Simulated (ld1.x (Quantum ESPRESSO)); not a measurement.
# Cutoff test, lithium (Li), TM semilocal

lithium, norm-conserving Troullier–Martins (semilocal form), made with ld1.x (Quantum ESPRESSO) 7.5 (PW91, non-relativistic). Core [He], reference 2s1 2p0. Waves: 2s (bound): rc 3.05 bohr; 2p (bound, empty): rc 4.20 bohr; 3d channel at 0.1 Ry: rc 3.85 bohr. Local part: the d channel. Core correction: none.

The pseudo-atom Hamiltonian at the reference potential is diagonalised in spherical Bessel functions j_l(qr) that vanish at 20 bohr, with q² up to the cutoff. All-electron valence levels (Ry): 2s -0.2123, 2p -0.0817.

**Question.** How do the lowest levels (Ry) of each channel move with the cutoff, and are there ghosts?

**Answer.**

| cutoff (Ry) | s #1 | s #2 | p #1 | d #1 | Σ f·Δε (mRy) |
| --- | --- | --- | --- | --- | --- |
| 8 | -0.2121 | 0.0030 | -0.0816 | 0.0428 | 0.2 |
| 10 | -0.2121 | 0.0030 | -0.0816 | 0.0428 | 0.1 |
| 400 | -0.2123 | 0.0029 | -0.0817 | 0.0428 | 0.0 |

Result: no extra level below or beside the all-electron valence levels (s, p, d tested); the semilocal form is local in each channel, so this says nothing of the separable form that plane-wave codes build from it; 10 mRy is reached at 6 Ry and 1 mRy at 6 Ry.

Cost: the calculation behind this took 0.9 s on one thread (processor not recorded).
